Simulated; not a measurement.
Reaction (cleavage of the Zn–Si bond): `Cl[SiH2][ZnH]` + NH₃ → `[NH2][ZnH]` + `[SiH3]Cl`

Calculated with an electronic-structure code (gas phase, PBE0-D4/def2-TZVP geometries, no zero-point term in ΔE). CCSD(T)/CBS adds triple-zeta CCSD(T) − MP2 to the extrapolated MP2 energy (def2 sets, frozen cores). This one scheme is used for every species. Functionals use def2-TZVPP. Scalar relativity is left out up to krypton.

```csv
species,r2SCAN0 energy (Eh)
`Cl[SiH2][ZnH]`,-2530.82800
NH₃,-56.54138
`[NH2][ZnH]`,-1835.87664
`[SiH3]Cl`,-751.49161
```

Question: Work out ΔE.

Answer: ΔE = (-1835.87664) + (-751.49161) − (-2530.82800) − (-56.54138) = 0.00113 Eh = +0.03 eV. CCSD(T)/CBS gives -0.03 eV.

Largest T1 diagnostic among the species: 0.016.

At CCSD(T), def2-SVP lies +0.09 eV from the extrapolated value and def2-TZVPP −0.02 eV. In def2-TZVPP, CCSD(T) changes the Hartree–Fock value by −0.03 eV (the triples alone add −0.00 eV) and MP2 by −0.12 eV.

Wall times of runs on species here: PBE0-D4/def2-TZVP vibrational analysis (4 runs), 7.5 to 68 s each. They ran on 2 threads of AMD EPYC 7B13 or AMD EPYC 7R13 (where recorded). Some shared hosts; development build.
